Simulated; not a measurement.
## One elementary step

Start structure (CH7GeN, singlet), relaxed at PBE0-D4/def2-TZVP:

```
atom    x (Å)    y (Å)    z (Å)
 Ge1   0.4444   1.3626  -0.0217
  H2   1.8378   1.9356  -0.3196
  N3   0.5968  -0.4695  -0.0343
  C4  -0.6070  -1.2546   0.1601
  H5   1.1412  -0.8098  -0.8143
  H6  -0.0403   1.7641   1.3810
  H7  -0.5710   1.8993  -1.0618
  H8  -1.3427  -1.1795  -0.6547
  H9  -1.1056  -0.9369   1.0802
 H10  -0.3534  -2.3113   0.2852
```

The step: CH₇GeN ([CH3][NH][GeH3]) → CH₅GeN ([CH3][N][GeH2]) + H₂; bonds formed: H2–H5; bonds broken: Ge1–H2, N3–H5. Program: an electronic-structure code. Basis: def2-TZVPP and def2-QZVPP. Cores are frozen in the correlated methods. Filled d shells of the heavier atoms are correlated. The def2 sets are not built for correlating such inner shells, so the correlated values are less sure here. Extrapolation: Hartree–Fock as exp(−7.88 √X), correlation as X^−2.97. Energies below are by CCSD(T) at an estimated basis limit (MP2 extrapolated from triple and quadruple zeta, plus CCSD(T) − MP2 in triple zeta).

Q: What are the electronic barrier and the energy of the step, from the start structure to the end structure? (Judge from chemistry; the value comes from the calculation.)

A: By the calculation: Barrier 3.927 eV; step energy 2.313 eV (uphill); reverse barrier, their difference, 1.613 eV. Barrier and step energy count from the start structure, the reverse barrier from the end structure.

The saddle point: One imaginary mode of 1431i cm⁻¹.
| pair | start (Å) | saddle (Å) | end (Å) |
| --- | --- | --- | --- |
| H2–H5 | 2.88 | 0.95 | 0.75 |
| Ge1–H2 | 1.54 | 2.02 | 4.25 |
| N3–H5 | 1.01 | 1.42 | 2.57 |

Zero-point energy (harmonic, PBE0-D4): ZPE is 2.104 eV at the start and 1.889 eV at the saddle, so the barrier goes from 3.927 to 3.712 eV.

First-order rate constant out of the start structure at 498 K by transition-state theory, with harmonic vibrational free energies alone and no tunnelling: ΔA‡ = 3.734 eV, so k = (kB T/h) exp(−ΔA‡/kB T) ≈ 10^-25 s⁻¹ (an order of magnitude at best: rotation, the number of equivalent paths and anharmonicity are left out).

T1 diagnostic: at most 0.023. The restricted Hartree–Fock reference is unstable towards an unrestricted one at one or more of these structures.

Labels in which every atom is bracketed show which atoms are joined, not bond orders.

For scale, one of the runs: CCSD(T)/def2-TZVPP, 208 basis functions (an equivalent command: `dft run in.yaml --threads 4`). The run took 75 s on 4 CPU threads (shared host), with 2.9 GiB of host memory at its peak.
